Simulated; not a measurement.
Final energies of [W(O)2F]+ ([O]=[W+](=[O])[F]) in kcal/mol relative to the state "singlet", each level at its own relaxed geometry (unnamed code in def2-TZVP with def2 ECPs; open shells unrestricted; singlets unrestricted at PBE, unrestricted at r2SCAN, unrestricted at B3LYP (VWN5), unrestricted at PBE0). A star marks a level that ends at another structure (bonds, symmetry or shape) than PBE0. A few starts can't show that the lowest structure is among them.

The multiplicity alone is fixed; the levels may sit in different spatial states of the open shells.

The structure taken as zero, at PBE0/def2-TZVP with def2 ECPs:

```xyz
4

W      0.1907     0.3885     0.2767
O      1.3780    -0.4515    -0.5370
O     -0.5298    -0.7735     1.2296
F     -1.0389     0.8363    -0.9692
```
Charge +1, spin multiplicity 1.

| state | ends at PBE0 as | PBE | r2SCAN | B3LYP (VWN5) | PBE0 |
|---|---|---|---|---|---|
| triplet | bonds of the start, pyramidal, angles summing to 344° (C1) | 48.0* | 43.6 | 42.0 | 43.2 |
| singlet | bonds of the start, pyramidal, angles summing to 315° (Cs) | 0.0 | 0.0 | 0.0 | 0.0 |

* triplet, PBE: same bonds, pyramidal, angles summing to 342° (Cs); against PBE0: O–W 1.75 against 1.66/1.82 Å, perhaps another electronic state.

Spin–orbit coupling is left out, which matters for heavy atoms.
